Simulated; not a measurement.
Reaction (substitution at a C–C bond): `CC[O][GeH]([F])[F]` + `[OH][Ge][OH]` → `C[O][Ge][OH]` + `C[O][GeH]([F])[F]`

Program: an electronic-structure code. Geometries: PBE0-D4/def2-TZVP. ΔE: electronic, gas phase. CCSD(T)/CBS adds triple-zeta CCSD(T) − MP2 to the extrapolated MP2 energy (def2 sets, frozen cores). Functionals use def2-TZVPP. B3LYP here is the variant with VWN-RPA as its local correlation; programs differ in this. For Ge outer-core shells are correlated without core-valence functions, which leaves a few kJ/mol of doubt a bond. Scalar relativity is left out up to krypton. Each species was taken in one conformer, which may not be the lowest.

```
             level  ΔE (kJ/mol)
           ωB97X-V         51.6
            B2PLYP         51.5
            r2SCAN         52.0
             B3LYP         49.3
    MP2/def2-TZVPP         57.8
SCS-MP2/def2-TZVPP         53.6
     HF/def2-QZVPP         50.0
    CCSD/CBS(def2)         56.5
```

Question: What does CCSD(T)/CBS give? (Estimate.)

Answer: Computed: +55.7 kJ/mol. The listed levels differ from it by -4.1, -4.2, -3.7, -6.4, 2.1, -2.1, -5.7, 0.8 kJ/mol.

Largest T1 diagnostic among the species: 0.015.

In def2-TZVPP, CCSD(T) changes the Hartree–Fock value by +3.4 kJ/mol (the triples alone add −0.8 kJ/mol) and MP2 changes it by +7.5 kJ/mol.

CCSD(T)/CBS has its own doubt, a few kJ/mol and more with outer-core shells, so smaller differences from it don't rank the levels.

Wall times of runs on species here (5 to 12 atoms): PBE0-D4/def2-TZVPP single point (4 runs), 1.4 to 17 s each on 2 to 4 threads, plus one NVIDIA H100 GPU for one of the runs; PBE0-D4/def2-TZVP vibrational analysis (3 runs), 34 s to 3.4 min each on 2 to 4 threads, plus one NVIDIA H100 GPU for one of the runs. They ran on AMD EPYC 7R13 or Arm Neoverse N1 (where recorded). Some hosts and some GPUs were shared, and the program was a development build.
